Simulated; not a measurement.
The numbers below are computed, except where a source is named.
Ni4+, configuration [Ne] 3s2 3p5.75 3d6 4s0.25 (fractional occupations, a model configuration). Code: a radial shooting solver on a logarithmic mesh with Libxc functionals. Model: scalar-relativistic Kohn-Sham, BLYP, spin-unpolarised, spherical densities, point nucleus.

Normalised radial functions P(r) = r R(r), r in bohr:

```
   r/bohr * 2p, o 3d, + 4s (the largest magnitude, 2.06, reaches the edge; | marks zero, & curves that meet)
 0.001787                             &
 0.002645                             &
 0.003883                             &+
 0.005747                             &+
 0.008437                             o&
  0.01249                             o*+
  0.01833                             o &
  0.02713                             o + *
  0.03983                             o +     *
  0.05895                             o+           *
  0.08654                            +|o                  *
   0.1281                          +  | o                       *
    0.188                          +  |    o                     *
   0.2783                             +        o           *
   0.4086                             |   +     * o
   0.6046                             |  * +        o
   0.8877                             &           o
    1.314                     +       *       o
    1.929                  +          *  o
    2.854                       +     *o
    4.191                            +&
    6.202                             &
```

2p: eigenvalue -913.45 eV, 0 radial nodes, <r> = 0.215 bohr, 90 % of the charge inside 0.352 bohr. 3d: eigenvalue -70.779 eV, 0 radial nodes, <r> = 0.831 bohr, 90 % of the charge inside 1.38 bohr. 4s: eigenvalue -47.937 eV, 3 radial nodes at r = 0.0699, 0.290, 0.879 bohr, <r> = 1.95 bohr, 90 % of the charge inside 2.82 bohr.

The run behind this took 0.08 s of wall time on one thread (processor not recorded).
